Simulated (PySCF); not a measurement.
Match the calculated data to a structure.

All candidates are C5H6N2O.

| technique | computed result |
| --- | --- |
| UV, strongest line | among the 6 lowest singlet transitions: S6 at 6.88 eV (180 nm, f = 0.052) [TDDFT PBE0/def2-SVPD] |
| Polarisability | 75.0 au [PBE0/def2-SVPD] |
| NMR, other nuclei | isotropic shieldings of nuclei other than C and H, by class: -175 (1 N), -132 (1 N), 251 (1 O) ppm [GIAO PBE0/pcSseg-1] |
| Rotational structure | rotational constants A, B, C: 6.305, 0.949, 0.872 GHz [GFN2-xTB] |
| Triplet | lowest triplet excitation (Tamm–Dancoff): 3.17 eV [TDA PBE0/def2-SVPD] |
| 13C NMR | chemical shifts (computed TMS as zero) by class: 180.2 (1 C), 113.6 (1 C), 66.0 (1 C), 64.7 (1 C), 17.2 (1 C) ppm [GIAO PBE0/pcSseg-1] |
| UV, first state | lowest singlet excitation: 3.77 eV (329 nm, f = 0.001) [TDDFT PBE0/def2-SVPD] |
| Dipole | 3.52 D [PBE0/def2-SVPD] |

Electronic properties: PySCF, gas phase, density fitting. Levels stand in brackets. Isolated species at its GFN2-xTB geometry (one conformer only). NMR values are class means; diastereotopic atoms form classes of their own.

Question: Which candidate is it?
A. `CC(=O)N/C=C/C#N`
B. `CCO[C@H]1N=C1C#N`
C. `Cn1ccc(C=O)n1`
D. `[H]/N=C\CNC(=O)C#C`

Answer: B. It is `CCO[C@H]1N=C1C#N`. Numbering: `[CH3:1][CH2:2][O:3][C@H:4]1[N:5]=[C:6]1[C:7]#[N:8]`. Its formula, C5H6N2O, gives 4 degrees of unsaturation: 1 ring and 3 π bonds in the structure found. 5 carbons fall into 5 classes; from least to most shielded: C=N carbon [C6] (180.2 ppm), nitrile carbon [C7] (113.6 ppm), chain sp3 carbon bound to oxygen [C2] (66.0 ppm), ring sp3 carbon bound to oxygen [C4] (64.7 ppm), methyl carbon [C1] (17.2 ppm). The other shieldings belong to: -175 ppm, C=N nitrogen [N5]; -132 ppm, nitrile nitrogen [N8]; 251 ppm, ether oxygen [O3]. S1 is mainly HOMO→LUMO (weight 0.89); the largest Löwdin shares of the orbital it empties are 0.31 on the C=N nitrogen, 0.24 on the ether oxygen, 0.15 on an sp3 carbon bound to oxygen and 0.11 on the C=N carbon, of the orbital it fills 0.32 on the C=N nitrogen, 0.26 on the C=N carbon, 0.21 on the nitrile nitrogen and 0.16 on the nitrile carbon. The optimised geometry has point group C1 and is an asymmetric top.

The others, at the same levels:
- `Cn1ccc(C=O)n1` fails: its computed 13C shifts are 191.1 (1 C), 157.6 (1 C), 135.3 (1 C), 113.6 (1 C), 40.0 (1 C) ppm, rotational constant A is 6.796 GHz (against 6.305 GHz) and smallest rotational constant is 1.119 GHz (against 0.872 GHz).
- `[H]/N=C\CNC(=O)C#C` fails: its computed 13C shifts are 171.7 (1 C), 154.2 (1 C), 81.4 (1 C), 81.3 (1 C), 46.9 (1 C) ppm, lowest singlet excitation is 4.96 eV (250 nm, f = 0.000) (against 3.77 eV) and lowest triplet excitation (Tamm–Dancoff) is 4.43 eV (against 3.17 eV).
- `CC(=O)N/C=C/C#N` fails: its computed 13C shifts are 167.8 (1 C), 148.5 (1 C), 121.7 (1 C), 80.6 (1 C), 24.4 (1 C) ppm, rotational constant A is 8.282 GHz (against 6.305 GHz) and smallest rotational constant is 0.740 GHz (against 0.872 GHz).

Each candidate is one conformer, not necessarily the lowest. Dipoles, sizes and rotational constants follow the conformer. The torsions of the flexible species, by atom-mapped SMILES:
- `[CH3:1][CH2:2][O:3][C@H:4]1[N:5]=[C:6]1[C:7]#[N:8]`: C1–C2–O3–C4 180°, C2–O3–C4–N5 74°
- `[CH3:1][n:2]1[cH:3][cH:4][c:5]([CH:6]=[O:7])[n:8]1`: C4–C5–C6–O7 0°
- `[H]/[N:8]=[CH:7]\[CH2:6][NH:5][C:3]([C:2]#[CH:1])=[O:4]`: C2–C3–N5–C6 177°, C3–N5–C6–C7 -112°, N5–C6–C7–N8 11°
- `[CH3:1][C:2](=[O:3])[NH:4]/[CH:5]=[CH:6]/[C:7]#[N:8]`: C1–C2–N4–C5 180°, C2–N4–C5–C6 180°

Wall time of the runs with 14 atoms in the input: PBE0/pcSseg-1 NMR shielding (4 runs), 16 to 35 s each; TDDFT PBE0/def2-SVPD (2 runs), 31 to 41 s each. They ran on one thread of Arm Neoverse V1 or Intel Xeon at 2.7 GHz (where recorded). The times give a sense of scale, and aren't a controlled comparison. Some hosts were shared with other jobs, which can slow a run.
